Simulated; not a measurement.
All-electron atom: Sg XVII in [Hg] 5f(5/2: 6, 7/2: 3) 6p(1/2: 1, 3/2: 0) (not the ground configuration). All-electron calculation, Dirac Kohn-Sham, PBE, spin-unpolarised, spherical densities, finite nucleus; Fermi nuclear charge, rms radius 5.97 fm (estimated from 0.836 A^(1/3) + 0.57 fm). Program: a radial shooting solver on a logarithmic mesh with Libxc functionals.

Spin-orbit splittings of the eigenvalues, e(l+1/2) - e(l-1/2), with zeta = 2 splitting/(2l+1) and mean radii in bohr:

shell  occ.  splitting (eV)  zeta (eV)  <r> j=l-1/2  <r> j=l+1/2
2p        6            7971       5314      0.03523      0.04757
3p        6            1903       1269       0.1092       0.1312
3d       10           346.9      138.8       0.1122       0.1184
4p        6           530.8      353.9       0.2486       0.2895
4d       10           90.59      36.23       0.2817       0.2929
4f       14           26.05      7.443       0.2731       0.2784
5p        6           147.8      98.55       0.5142       0.5931
5d       10           22.36      8.945       0.6295       0.6526
5f        9           4.825      1.378       0.7444       0.7564
6p        1           40.91      27.27        1.021        1.154

The calculation behind this took 0.38 s of wall time on one thread (processor not recorded).
